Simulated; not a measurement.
Gas-phase electronic energies from the program, PBE0-D4/def2-TZVP geometries. CCSD(T)/CBS adds triple-zeta CCSD(T) − MP2 to the extrapolated MP2 energy (def2 sets, frozen cores). This one scheme is used for every species. DFT in def2-TZVPP. B3LYP here is the variant with VWN-RPA as its local correlation; programs differ in this. Each species was taken in one conformer, which may not be the lowest.

Consider the formal exchange of groups at a B–Cl bond: `OBCl` + `C=CCSC=C` → `C=CSBO` + `C=CCCl`.

```tsv
level	ΔE (kJ/mol)	difference from CCSD(T)/CBS
PBE-D4	51.8	-2.1
r2SCAN-D4	55.3	1.4
PBE0-D4	53.5	-0.4
B3LYP-D4	51.5	-2.4
ωB97X-V	53.4	-0.5
ωB97M-V	55.6	1.7
B2PLYP	52.6	-1.3
PBE	50.0	-3.9
r2SCAN	54.5	0.6
PBE0	51.9	-2.0
B3LYP	49.1	-4.8
HF/def2-TZVPP	52.2	-1.7
MP2/def2-TZVPP	59.9	6.0
SCS-MP2/def2-TZVPP	56.6	2.7
CCSD/def2-TZVPP	54.2	0.3
CCSD(T)/def2-TZVPP	54.5	0.6
HF/def2-QZVPP	52.2	-1.7
MP2/def2-QZVPP	59.5	5.6
SCS-MP2/def2-QZVPP	56.3	2.4
HF/CBS(def2)	52.2	-1.7
MP2/CBS(def2)	59.3	5.4
CCSD/CBS(def2)	53.6	-0.3
CCSD(T)/CBS	53.9	0
```

Largest T1 diagnostic among the species: 0.014.

CCSD(T)/CBS has its own doubt, a few kJ/mol and more with outer-core shells, so smaller differences from it don't rank the levels.

Wall times of runs on species here (5 to 14 atoms): PBE-D4/def2-TZVPP single point (4 runs), 0.9 to 3 s each on 2 to 4 threads, plus one NVIDIA H100 GPU for one of the runs; CCSD(T)/def2-QZVPP single point, 4.8 min on 2 threads. They ran on AMD EPYC 7R13 or Arm Neoverse V1 (where recorded). Some hosts and some GPUs were shared with other jobs. The program was a development build.
